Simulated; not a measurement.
The numbers below are computed, except where a source is named.
Correlation energies from several functionals, in hartree. Species: Re [Xe] 4f14 5d5 6s2; Cs [Xe] 6s1; Cs+ [Xe]. Code: a radial shooting solver on a logarithmic mesh with Libxc functionals. Model: non-relativistic Kohn-Sham, PBE, spin-polarised, spherical densities, point nucleus. Every spin shell is full or empty, so the densities are truly spherical. Functionals are evaluated on that one density, not self-consistently.

| functional | Re | Cs | Cs+ |
|---|---|---|---|
| PW92 | -7.6678 | -5.2580 | -5.2404 |
| VWN5 | -7.7000 | -5.2803 | -5.2627 |
| Wigner | -3.9486 | -2.9019 | -2.8925 |
| Chachiyo | -7.5774 | -5.1906 | -5.1732 |
| PBEsol | -5.0207 | -3.3409 | -3.3312 |
| LYP | -3.9926 | -2.7802 | -2.7713 |
| P86 | -5.0398 | -3.3563 | -3.3439 |
| PW91 | -4.8066 | -3.1912 | -3.1838 |
| AM05 | -7.2157 | -4.9044 | -4.8891 |
| OP (B88) | -3.8993 | -2.6994 | -2.6951 |
| TPSS | -4.4725 | -2.9562 | -2.9509 |
| revTPSS | -4.5136 | -2.9918 | -2.9853 |
| B95 | -5.5422 | -3.6134 | -3.6079 |

Time and hardware: 3 timed runs behind this needed 0.24 to 0.33 s of wall time each, on one thread (processor not recorded).
